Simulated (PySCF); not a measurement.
## Telling isomers of C₅H₁₂P₂ apart by NMR

- shielding tensors at PBE0/pcSseg-1 (GIAO)
- coordinates at the GFN2-xTB level
- run in PySCF
- relativity neglected, a single conformation, rapidly exchanging positions averaged, isolated molecule

Chemical shifts δ = σref − σ; $^{1}$H (σref 31.72), $^{13}$C (σref 186.93) vs TMS, all at this level. Splittings of carbon signals by F and P are missing where no couplings were computed. Where no couplings were computed, multiplicities follow the n + 1 count of equivalent neighbours, and m marks all less simple cases (inequivalent or close neighbours, rings, F or P nearby). Shifts are as computed. Against solution values, carbons near 30 ppm lie about +3 ppm off and those near 130 ppm about +5 ppm. Of 1211 compounds with measured shifts, 218 miss one by over three times the rms of a fit or turn the order of signals round; such compounds aren't used in these exercises.

(1) Tabulate the signals of `C/C=P/CP(C)C`, `CP1CCPCC1` and their relative energies.

(2) What is the quickest way to tell C/C=P/CP(C)C from CP1CCPCC1?

## Answers

(1) 
| SMILES | carbon types | δC | δH | E rel. (kcal/mol) |
| --- | --- | --- | --- | --- |
| C/C=P/CP(C)C | 1×CH 1×CH2 3×CH3 | 212.2, 37.3, 25.8, 19.3 | 9.71 (m, 1H), 2.43 (m, 3H), 1.83 (m, 2H), 1.08 (m, 6H) | 17.7 |
| CP1CCPCC1 | 4×CH2 1×CH3 | 33.1, 21.5, 17.7 | 3.55 (m, 1H), 2.03 (m, 4H), 1.63 (m, 4H), 1.02 (m, 3H) | 0.0 |

Energies are electronic energies at PBE0/pcSseg-1 on these geometries, without zero-point or thermal terms, each for the one conformer computed, which needn't be the lowest.

(2) Count the carbon signals: 4 against 3. The first has a carbon double-bonded to a heavier main-group atom (CH) at 212.2 ppm, the second an sp3 CH2 bonded to P at 21.5 ppm. Their most deshielded carbons lie at 212.2 and 33.1 ppm. In the proton spectra the most deshielded non-exchanging signals are 9.71 (m, 1H) and 3.55 (m, 1H).

Time and hardware: of two timed runs behind this (PBE0/pcSseg-1 NMR shielding; inputs of 19 atoms), the shorter needed 68 s of wall time and the longer 1.8 min, on one thread of Arm Neoverse N1 (where recorded). Some hosts were shared, so the times are rough.
